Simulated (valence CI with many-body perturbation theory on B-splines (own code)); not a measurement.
**Energy levels of Fm85+**

Level of theory: configuration interaction combined with many-body perturbation theory (CI+MBPT): five valence electrons over a frozen Dirac-Fock core [Ne], a basis of 9 s, 9 p, 8 d, 6 f, 3 g, 1 h functions for each j, with the one-electron correlation potential Σ1, the two-electron term Σ2, the three-electron term Σ3, Breit, model QED; selected CI, second order for the rest (own B-spline code, finite nucleus).

No measured spectrum was set against this ion. As an estimate, large intervals hold to a few tenths of a per cent, small ones and those within an open d or f shell to about a per cent. Among the levels kept, up to 620 cm⁻¹ of a level comes from second order outside the variational space, and about a tenth of that is noise between levels of different J, which matters for small intervals.

Levels 1 to 45 of 53, with energies above the lowest level, (3s^2 3p1/2^2 3p3/2) J=3/2. "Leading %" is the weight of the configuration and term that name the level; weights of strongly mixed levels are sums over their largest components and can fall short. In the jj column 3d3/2^4 stands for four electrons in 3d with j = 3/2. Lifetimes count E1, E2, E3, M1 and M2 decay at the calculated energies, and are blank where another channel may lead or the interval is too uncertain; long ones can be off by a factor of two.

| No. | Configuration | Term | J | E (eV) | Leading % | Lifetime | Second component | Leading jj |
| --- | --- | --- | --- | --- | --- | --- | --- | --- |
| 1 | 3s²3p³ | ²P° | 3/2 | 0.0 | 49 |  | 28 % 3s²3p³ ²D° | 3s^2 3p1/2^2 3p3/2 (100 %) |
| 2 | 3s²3p²3d | ²D | 3/2 | 340.2 | 43 | 37.6 ps | 32 % 3s²3p²3d ⁴F | 3s^2 3p1/2^2 3d3/2 (100 %) |
| 3 | 3s²3p²3d | ²D | 5/2 | 686.1 | 37 | 685 fs | 18 % 3s²3p²3d ⁴D | 3s^2 3p1/2^2 3d5/2 (100 %) |
| 4 | 3s²3p³ | ⁴S° | 3/2 | 1576.0 | 55 | 29.0 ps | 44 % 3s²3p³ ²D° | 3s^2 3p1/2 3p3/2^2 (100 %) |
| 5 | 3s²3p³ | ²D° | 5/2 | 1591.3 | 100 | 44.2 ps |  | 3s^2 3p1/2 3p3/2^2 (100 %) |
| 6 | 3s²3p³ | ²P° | 1/2 | 1614.8 | 99 | 47.6 ps |  | 3s^2 3p1/2 3p3/2^2 (99 %) |
| 7 | 3s3p⁴ | ⁴P | 5/2 | 1866.7 | 63 | 204 fs | 29 % 3s3p⁴ ²D | 3s 3p1/2^2 3p3/2^2 (92 %) |
| 8 | 3s3p⁴ | ²P | 3/2 | 1897.3 | 22 | 198 fs | 22 % 3s²3p²3d ⁴F | 3s^2 3p1/2 3p3/2 3d3/2 (59 %) |
| 9 | 3s3p⁴ | ²S | 1/2 | 1908.7 | 39 | 160 fs | 21 % 3s²3p²3d ⁴D | 3s 3p1/2^2 3p3/2^2 (59 %) |
| 10 | 3s²3p²3d | ⁴F | 5/2 | 1909.7 | 47 | 28.0 ps | 42 % 3s²3p²3d ²F | 3s^2 3p1/2 3p3/2 3d3/2 (98 %) |
| 11 | 3s²3p²3d | ⁴D | 1/2 | 1917.3 | 59 | 1.26 ps | 12 % 3s3p⁴ ²S | 3s^2 3p1/2 3p3/2 3d3/2 (81 %) |
| 12 | 3s²3p²3d | ⁴D | 3/2 | 1920.0 | 24 | 180 fs | 21 % 3s²3p²3d ²D | 3s^2 3p1/2 3p3/2 3d3/2 (77 %) |
| 13 | 3s²3p²3d | ²G | 7/2 | 1926.2 | 57 | 134 ps | 25 % 3s²3p²3d ²F | 3s^2 3p1/2 3p3/2 3d3/2 (100 %) |
| 14 | 3s²3p²3d | ²D | 5/2 | 1975.3 | 37 | 20.1 fs | 24 % 3s²3p²3d ²F | 3s^2 3p1/2 3p3/2 3d3/2 (95 %) |
| 15 | 3s²3p²3d | ²P | 1/2 | 1997.2 | 32 | 13.4 fs | 25 % 3s²3p²3d ⁴P | 3s^2 3p1/2 3p3/2 3d3/2 (79 %) |
| 16 | 3s²3p²3d | ²D | 3/2 | 2003.9 | 22 | 8.92 fs | 20 % 3s3p⁴ ²P | 3s^2 3p1/2 3p3/2 3d3/2 (63 %) |
| 17 | 3s3p³3d | ⁴D° | 5/2 | 2202.1 | 28 | 4.50 ps | 16 % 3s3p³3d ⁶D° | 3s 3p1/2^2 3p3/2 3d3/2 (97 %) |
| 18 | 3s3p³3d | ⁴D° | 3/2 | 2204.5 | 29 | 951 fs | 18 % 3s3p³3d ⁶D° | 3s 3p1/2^2 3p3/2 3d3/2 (97 %) |
| 19 | 3s3p³3d | ⁴P° | 1/2 | 2209.4 | 47 | 4.30 ps | 24 % 3s3p³3d ⁶D° | 3s 3p1/2^2 3p3/2 3d3/2 (99 %) |
| 20 | 3s3p³3d | ²F° | 7/2 | 2219.0 | 28 | 5.03 ps | 22 % 3s3p³3d ⁴F° | 3s 3p1/2^2 3p3/2 3d3/2 (99 %) |
| 21 | 3s²3p²3d | ⁴D | 7/2 | 2235.3 | 48 | 40.3 ps | 36 % 3s²3p²3d ⁴F | 3s^2 3p1/2 3p3/2 3d5/2 (100 %) |
| 22 | 3s3p³3d | ²D° | 3/2 | 2240.9 | 20 | 158 fs | 11 % 3s3p³3d ⁴D° | 3s 3p1/2^2 3p3/2 3d3/2 (80 %) |
| 23 | 3s²3p3d² | ⁴G° | 5/2 | 2244.9 | 30 | 237 fs | 22 % 3s²3p3d² ²F° | 3s^2 3p1/2 3d3/2^2 (59 %) |
| 24 | 3s²3p²3d | ²G | 9/2 | 2252.6 | 65 | 585 ps | 34 % 3s²3p²3d ⁴F | 3s^2 3p1/2 3p3/2 3d5/2 (100 %) |
| 25 | 3s²3p²3d | ²P | 3/2 | 2255.9 | 48 | 803 fs | 22 % 3s²3p²3d ⁴P | 3s^2 3p1/2 3p3/2 3d5/2 (99 %) |
| 26 | 3s3p³3d | ⁴D° | 1/2 | 2260.7 | 36 | 63.9 fs | 25 % 3s3p³3d ²P° | 3s 3p1/2^2 3p3/2 3d3/2 (79 %) |
| 27 | 3s²3p²3d | ²F | 5/2 | 2260.9 | 41 | 954 fs | 24 % 3s²3p²3d ²D | 3s^2 3p1/2 3p3/2 3d5/2 (100 %) |
| 28 | 3s²3p²3d | ⁴P | 5/2 | 2283.3 | 41 | 327 fs | 39 % 3s²3p²3d ²D | 3s^2 3p1/2 3p3/2 3d5/2 (98 %) |
| 29 | 3s²3p3d² | ⁴G° | 5/2 | 2284.4 | 20 | 18.1 fs | 18 % 3s3p³3d ²F° | 3s 3p1/2^2 3p3/2 3d3/2 (61 %) |
| 30 | 3s²3p²3d | ²F | 7/2 | 2289.3 | 69 | 397 fs | 17 % 3s²3p²3d ⁴F | 3s^2 3p1/2 3p3/2 3d5/2 (99 %) |
| 31 | 3s²3p²3d | ²D | 3/2 | 2302.6 | 59 | 555 fs | 24 % 3s²3p²3d ²P | 3s^2 3p1/2 3p3/2 3d5/2 (100 %) |
| 32 | 3s²3p²3d | ²P | 1/2 | 2306.2 | 54 | 429 fs | 38 % 3s²3p²3d ²S | 3s^2 3p1/2 3p3/2 3d5/2 (99 %) |
| 33 | 3s²3p3d² | ²P° | 1/2 | 2342.7 | 39 | 14.0 fs | 28 % 3s²3p3d² ⁴D° | 3s^2 3p1/2 3d3/2^2 (79 %) |
| 34 | 3s²3p3d² | ²D° | 3/2 | 2351.3 | 33 | 9.05 fs | 25 % 3s²3p3d² ⁴F° | 3s^2 3p1/2 3d3/2^2 (77 %) |
| 35 | 3s3p³3d | ⁴F° | 9/2 | 2525.2 | 51 | 10.7 ps | 24 % 3s3p³3d ⁶D° | 3s 3p1/2^2 3p3/2 3d5/2 (99 %) |
| 36 | 3s3p³3d | ²D° | 5/2 | 2552.1 | 29 | 222 fs | 21 % 3s3p³3d ⁴D° | 3s 3p1/2^2 3p3/2 3d5/2 (97 %) |
| 37 | 3s3p²3d² | ⁴F | 3/2 | 2553.7 | 44 | 5.73 ps | 22 % 3s3p²3d² ⁶G | 3s 3p1/2^2 3d3/2^2 (99 %) |
| 38 | 3s3p³3d | ⁴D° | 7/2 | 2561.9 | 33 | 443 fs | 18 % 3s3p³3d ²F° | 3s 3p1/2^2 3p3/2 3d5/2 (95 %) |
| 39 | 3s3p³3d | ²D° | 3/2 | 2568.5 | 35 | 263 fs | 16 % 3s3p³3d ⁴D° | 3s 3p1/2^2 3p3/2 3d5/2 (93 %) |
| 40 | 3s3p²3d² | ⁴F | 5/2 | 2569.1 | 22 | 4.66 ps | 11 % 3s3p²3d² ²F | 3s 3p1/2^2 3d3/2^2 (99 %) |
| 41 | 3s3p³3d | ²F° | 7/2 | 2580.9 | 24 | 74.8 fs | 16 % 3s3p³3d ⁴D° | 3s 3p1/2^2 3p3/2 3d5/2 (78 %) |
| 42 | 3s²3p3d² | ⁴F° | 5/2 | 2595.7 | 23 | 332 fs | 15 % 3s²3p3d² ⁴D° | 3s^2 3p1/2 3d3/2 3d5/2 (64 %) |
| 43 | 3s²3p3d² | ⁴G° | 7/2 | 2598.6 | 46 | 342 fs | 15 % 3s²3p3d² ²G° | 3s^2 3p1/2 3d3/2 3d5/2 (92 %) |
| 44 | 3s3p³3d | ²P° | 1/2 | 2601.1 | 43 | 543 fs | 27 % 3s3p³3d ⁴D° | 3s 3p1/2^2 3p3/2 3d5/2 (89 %) |
| 45 | 3s3p²3d² | ⁴P | 1/2 | 2601.7 | 42 | 4.99 ps | 17 % 3s3p²3d² ²P | 3s 3p1/2^2 3d3/2^2 (99 %) |

The ionisation energy to 3s²3p² ³P0 of the next ion comes out as 12396 eV (NIST: 12390 ± 220 eV (theoretical)). All 53 levels together are meant to be complete up to 2709.0 eV.

Time and hardware: the calculation behind this took 5 min of wall time on one thread of Arm Neoverse N1. The host was shared with other jobs, which can slow a run.
